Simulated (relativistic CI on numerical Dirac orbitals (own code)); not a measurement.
## Fr60+: computed level list

Computed by Dirac-Coulomb-Breit CI, orbitals from a KLI potential per configuration, model QED, unscaled Slater integrals (own radial code, finite nucleus).

Configuration list (outside the closed core [Ne]): 3s²3p⁶3d⁹, 3s²3p⁵3d¹⁰, 3s3p⁶3d¹⁰, 3s²3p⁶3d⁸4s, 3s²3p⁶3d⁸4p, 3s²3p⁴3d¹⁰4s, 3s²3p⁶3d⁸4d, 3s²3p⁴3d¹⁰4p, 3s²3p⁵3d⁹4s, 3s²3p⁶3d⁸4f, 3s²3p⁴3d¹⁰4d, 3s²3p⁵3d⁹4p, 3s3p⁵3d¹⁰4s, 3s²3p⁶3d⁷4s², 3s3p⁵3d¹⁰4p, 3s²3p⁵3d⁹4d. Levels of other configurations are missing.

```
No.  Configuration  Term     J   E (Ry)   %         jj configuration (%)
 41      3d⁸(1D)4p   ²P°   1/2  206.482  60           3d5/2^4 4p3/2 (99)
 42      3d⁸(3P)4p   ²P°   3/2  206.568  52           3d5/2^4 4p3/2 (99)
 43      3d⁸(1S)4p   ²P°   3/2  208.277  53           3d5/2^4 4p3/2 (99)
 44      3d⁸(3F)4p   ⁴G°   5/2  208.830  46  3d3/2^2 3d5/2^6 4p1/2 (100)
 45      3d⁸(3F)4p   ²D°   3/2  209.263  40  3d3/2^2 3d5/2^6 4p1/2 (100)
 46      3d⁸(1S)4p   ²P°   1/2  211.228  57   3d3/2^2 3d5/2^6 4p1/2 (99)
 47      3d⁸(3F)4p   ⁴G°   9/2  215.915  68  3d3/2^3 3d5/2^5 4p3/2 (100)
 48      3d⁸(3F)4p   ⁴D°   5/2  215.973  45  3d3/2^3 3d5/2^5 4p3/2 (100)
 49      3d⁸(3F)4p   ⁴F°   7/2  216.076  57  3d3/2^3 3d5/2^5 4p3/2 (100)
 50      3d⁸(3F)4p   ⁴D°   3/2  216.103  48   3d3/2^3 3d5/2^5 4p3/2 (99)
 51      3d⁸(3P)4p   ⁴P°   5/2  216.739  45  3d3/2^3 3d5/2^5 4p3/2 (100)
 52      3d⁸(3P)4p   ⁴D°   7/2  216.835  45   3d3/2^3 3d5/2^5 4p3/2 (99)
 53      3d⁸(3P)4p   ²P°   3/2  216.999  34   3d3/2^3 3d5/2^5 4p3/2 (99)
 54      3d⁸(3P)4p   ²P°   1/2  217.063  39   3d3/2^3 3d5/2^5 4p3/2 (99)
 55      3d⁸(1G)4p   ²H°  11/2  217.080  84  3d3/2^3 3d5/2^5 4p3/2 (100)
 56      3d⁸(1G)4p   ²F°   5/2  217.217  81   3d3/2^3 3d5/2^5 4p3/2 (99)
 57      3d⁸(3P)4p   ²P°   1/2  217.446  44   3d3/2^3 3d5/2^5 4p3/2 (99)
 58      3d⁸(3P)4p   ⁴D°   5/2  217.468  57   3d3/2^3 3d5/2^5 4p3/2 (99)
 59      3d⁸(1G)4p   ²G°   7/2  217.477  48   3d3/2^3 3d5/2^5 4p3/2 (99)
 60      3d⁸(1G)4p   ²G°   9/2  217.679  69   3d3/2^3 3d5/2^5 4p3/2 (99)
 61      3d⁸(3P)4p   ⁴S°   3/2  217.680  40  3d3/2^3 3d5/2^5 4p3/2 (100)
 62      3d⁸(3F)4d    ⁴P   5/2  218.637  39           3d5/2^4 4d3/2 (98)
 63      3d⁸(3F)4d    ⁴D   7/2  218.931  32           3d5/2^4 4d3/2 (98)
 64      3d⁸(3F)4d    ²H  11/2  219.004  46          3d5/2^4 4d3/2 (100)
 65      3d⁸(3F)4d    ⁴G   9/2  219.216  32           3d5/2^4 4d3/2 (99)
 66      3d⁸(1D)4d    ²D   3/2  219.624  47           3d5/2^4 4d3/2 (98)
 67      3d⁸(1D)4d    ²F   5/2  219.729  40           3d5/2^4 4d3/2 (99)
 68      3d⁸(1D)4d    ²G   7/2  220.051  42           3d5/2^4 4d3/2 (99)
 69      3d⁸(1D)4d    ²P   1/2  220.144  36           3d5/2^4 4d3/2 (99)
 70    3s²3p⁵3d⁹4s   ⁴F°   9/2  221.687  99      3p3/2^3 3d5/2^5 4s (99)
```

Energies count from the lowest computed level; ° marks odd parity. Percentages are summed over parent terms; the parents shown are those of the largest component, closed shells are left out there. Filled j subshells are mostly left out of the jj labels.

The mean weight of the leading LS term, summed over parents, in these 30 levels is 51 %, and that of the leading jj configuration (from the same eigenvectors) 99 %, so jj coupling describes them better and the LS labels are nominal.

At this charge energies of transitions that change n are usually good to better than 1 %, and those within a shell (Δn = 0) to a few per cent.

LS names give the leading component of a level, which can be under half, so a name can repeat, a term be missing and a line seem to break the LS rules.

The run behind this took 0.83 s (wall time) on one thread (processor not recorded).
